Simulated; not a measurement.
Mulliken charges of `C#[C][GeH2][SiH3]` from r2SCAN/def2-TZVPP (PBE0-D4/def2-TZVP geometry).

```csv
atom,x (Å),y (Å),z (Å),charge (e)
C1,-1.514,1.047,-2.057,-0.234
C2,-0.575,0.874,-1.320,-0.141
Ge3,0.865,0.544,-0.122,0.164
Si4,0.197,-1.159,1.402,0.148
H5,-2.338,1.208,-2.712,0.213
H6,1.190,1.861,0.601,0.003
H7,2.084,0.119,-0.955,0.003
H8,-0.137,-2.396,0.652,-0.050
H9,-0.994,-0.706,2.166,-0.050
H10,1.307,-1.444,2.349,-0.055
```

Q: By hand: the dipole of these point charges (1 e Å = 4.8032 D).

A: Σ q r = (0.103, 0.047, 0.006) e Å, of length 0.113 e Å = 0.54 D.

Q: How does the dipole of the full density compare? (An estimate is asked.)

A: The calculation gave: (-0.016, -0.049, 0.046) e Å, 0.33 D; the point charges give 1.64 times that, at 118° from its direction.

Point charges leave out the atoms' own dipoles, such as those of lone pairs, and Mulliken's split depends on the basis, so the two needn't agree.

Wall times of runs on this molecule (10 atoms): PBE0-D4/def2-TZVPP single point, 2.9 s; PBE0-D4/def2-TZVP relaxation, 17 s. They ran on 4 threads of Arm Neoverse V1. The hosts were shared, and the program was a development build.
